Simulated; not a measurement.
trans-[CrCl2(acac)2]2- (C₁₀H₁₄Cl₂CrO₄²⁻), relaxed as a triplet with UKS r2SCAN-D4/def2-SVP, starting from the r2SCAN-D4/def2-SVP geometry of the charge -2 quintet. Force threshold 0.03 eV/Å.

A multiply charged anion in the gas phase is held together partly by the finite basis. The charge -2 triplet is spin-contaminated (final ⟨S²⟩ up to 2.62, 2.00 for a pure state). The highest occupied level of the charge -2 triplet lies above zero (up to 4.82 eV). The electron is either unbound and held by the finite basis, or the level is raised by self-interaction error. The name describes the quintet; other states may take another shape.

Start:

```xyz
31

Cr   -0.005   -0.002    0.006
Cl    1.509    0.784   -1.665
Cl   -1.519   -0.788    1.678
O    -1.494    0.127   -1.280
C    -2.248    1.150   -1.485
C    -3.303    0.943   -2.548
C    -2.152    2.387   -0.819
C    -1.197    2.668    0.178
C    -1.172    4.028    0.837
O    -0.301    1.852    0.610
H    -3.938    1.832   -2.698
H    -2.826    0.677   -3.512
H    -3.947    0.082   -2.280
H    -2.861    3.178   -1.094
H    -1.947    4.708    0.446
H    -0.179    4.499    0.698
H    -1.307    3.923    1.932
O     1.483   -0.133    1.294
C     2.243   -1.152    1.491
C     3.309   -0.942    2.542
C     2.151   -2.388    0.820
C     1.194   -2.669   -0.174
C     1.173   -4.025   -0.841
O     0.290   -1.856   -0.597
H     3.941   -1.833    2.695
H     3.957   -0.087    2.262
H     2.841   -0.664    3.507
H     2.867   -3.175    1.086
H     1.957   -4.701   -0.460
H     1.298   -3.913   -1.936
H     0.185   -4.506   -0.696
```

```csv
step,energy (eV),largest force component (eV/Å),SCF passes
1,-72222.2752,0.455,46
2,-72222.2960,0.166,29
3,-72222.3000,0.026,30
```

Force components are those of the run's own axes.

End:

Cartesian coordinates in Å:
```
Cr -0.004 -0.002 0.005
Cl 1.533 0.797 -1.692
Cl -1.540 -0.800 1.701
O -1.480 0.111 -1.275
C -2.229 1.126 -1.479
C -3.289 0.927 -2.542
C -2.132 2.366 -0.813
C -1.176 2.647 0.186
C -1.157 4.011 0.844
O -0.286 1.835 0.615
H -3.921 1.818 -2.691
H -2.812 0.662 -3.505
H -3.935 0.070 -2.272
H -2.840 3.156 -1.086
H -1.935 4.688 0.452
H -0.167 4.483 0.702
H -1.295 3.904 1.937
O 1.469 -0.116 1.287
C 2.224 -1.129 1.484
C 3.294 -0.925 2.537
C 2.132 -2.366 0.812
C 1.173 -2.648 -0.183
C 1.158 -4.010 -0.846
O 0.276 -1.840 -0.604
H 3.925 -1.817 2.686
H 3.941 -0.072 2.256
H 2.825 -0.652 3.501
H 2.847 -3.153 1.079
H 1.943 -4.683 -0.461
H 1.287 -3.898 -1.939
H 0.172 -4.489 -0.698
```

By distances, no bond broke or formed. The bond that changes most is Cr1–Cl2, from 2.39 to 2.42 Å (atoms count from 1).

No frequencies were taken in this run, so the end may be a saddle point.

Run time 14 s (2 threads of AMD EPYC 7R13 on a shared host and a share (18 GiB) of an NVIDIA H100 80GB HBM3).
